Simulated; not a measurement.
Ba+, configuration [Xe] 6s0.75 6p0.25 (fractional occupations, a model configuration).

Method: scalar-relativistic Kohn-Sham, PBEsol, spin-polarised, spherical densities, finite nucleus; open shells are filled with parallel spins first (spin-orbit coupling, left out, can overturn this in heavy ions); Fermi nuclear charge, rms radius 4.8378 fm; computed with a radial shooting solver on a logarithmic mesh with Libxc functionals.

Energy parts (hartree):
| part | energy |
|---|---|
| total | -8131.8134 |
| kinetic | 8583.1580 |
| electron-nucleus | -19667.2544 |
| Hartree | 3146.3793 |
| exchange-correlation | -194.0964 |

Orbitals (lengths in bohr, moments of r in powers of bohr; <r^-3> diverges for s and p1/2):
orbital	occ.	eigenvalue (hartree)	<r^-3>	<r^4>
1s up	1	-1368.728	-	2.077e-06
1s down	1	-1368.728	-	2.077e-06
2s up	1	-216.5435	-	0.0003471
2s down	1	-216.5434	-	0.0003471
2p up	3	-194.2424	7022	0.0002526
2p down	3	-194.2422	7022	0.0002526
3s up	1	-45.87551	-	0.01441
3s down	1	-45.87525	-	0.01441
3p up	3	-38.72505	1380	0.01507
3p down	3	-38.72478	1380	0.01507
3d up	5	-28.32876	189.8	0.01274
3d down	5	-28.32851	189.8	0.01274
4s up	1	-9.17113	-	0.3836
4s down	1	-9.17060	-	0.3836
4p up	3	-6.86378	289.2	0.5103
4p down	3	-6.86319	289.3	0.5101
4d up	5	-3.51329	31.93	0.9146
4d down	5	-3.51249	31.94	0.9141
5s up	1	-1.45738	-	13.40
5s down	1	-1.45493	-	13.27
5p up	3	-0.90649	39.32	26.64
5p down	3	-0.90233	39.64	25.88
6s up	0.75	-0.29563	-	616.8
5d up	0	-0.27411	1.894	232.1
5d down	0	-0.25739	2.073	190.2
6p up	0.25	-0.19770	4.553	1431

The highest occupied level is 6p up at -5.380 eV. The configuration is held as typed, so some empty levels lie below it. Summed over all electrons, <r^2> = 67.73 bohr^2, which gives a Langevin (diamagnetic) susceptibility term of -53.6 x 10^-6 cm^3/mol. Spin moment in Bohr magnetons: 1. The density falls to 0.001 e/bohr^3 at r = 4.73 bohr.

The calculation behind this took 0.3 s (wall time) on one thread (processor not recorded).
